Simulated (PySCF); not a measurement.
## Correlation energy of Po⁶⁶⁺ (polonium, charge +66)

[Ar], closed-shell 1S. Computed with PySCF 2.14 in an uncontracted even-tempered set (16 s from 20 bohr⁻², ratio 2.5; 10 p from 26 bohr⁻², ratio 2.5; 4 d from 110 bohr⁻², ratio 2.7; 4 f from 160 bohr⁻², ratio 2.7), with no relativity, point nucleus. Frozen: 1s2; 16 electrons correlated; the 17 highest virtual orbitals of each spin left out.

| level | correlation energy (mhartree) |
| --- | --- |
| CCSD | -618.88 |
| (T) | -0.53 |
| CCSD(T) | -619.41 |

Diagnostics: T1 = 0.00013, D1 = 0.0003, largest double amplitude 0.010.

A non-relativistic calculation at this Z misses sizeable relativistic shifts.

Cost of the coupled-cluster step: about 8 core-seconds, for 16 correlated electrons.

Iterations:

```
CC2 = 0
CCSD nocc = 8, nmo = 76
frozen orbitals [0, 77, 78, 79, 80, 81, 82, 83, 84, 85, 86, 87, 88, 89, 90, 91, 92, 93]
max_cycle = 100
direct = 0
conv_tol = 1e-08
conv_tol_normt = 1e-06
diis_space = 8
diis_start_cycle = 0
Init t2, MP2 energy = -15793.0041979893  E_corr(MP2) -0.611288691794703
Init E_corr(CCSD) = -0.611288691794702
cycle = 1  E_corr(CCSD) = -0.617942993422908  dE = -0.00665430163  norm(t1,t2) = 0.00232245
cycle = 2  E_corr(CCSD) = -0.618783752598043  dE = -0.000840759175  norm(t1,t2) = 0.000277655
cycle = 3  E_corr(CCSD) = -0.618877971556639  dE = -9.42189586e-05  norm(t1,t2) = 3.42256e-05
cycle = 4  E_corr(CCSD) = -0.618877158119394  dE = 8.13437245e-07  norm(t1,t2) = 6.15072e-07
cycle = 5  E_corr(CCSD) = -0.618877102707247  dE = 5.54121473e-08  norm(t1,t2) = 1.55099e-08
cycle = 6  E_corr(CCSD) = -0.618877103373366  dE = -6.66119271e-10  norm(t1,t2) = 8.38711e-10
CCSD converged
E(CCSD) = -15793.01178640084  E_corr = -0.6188771033733661
CCSD(T) correction = -0.000525751435802542
```

At this charge a non-relativistic calculation is a model, useful for the Z dependence of the correlation energy.
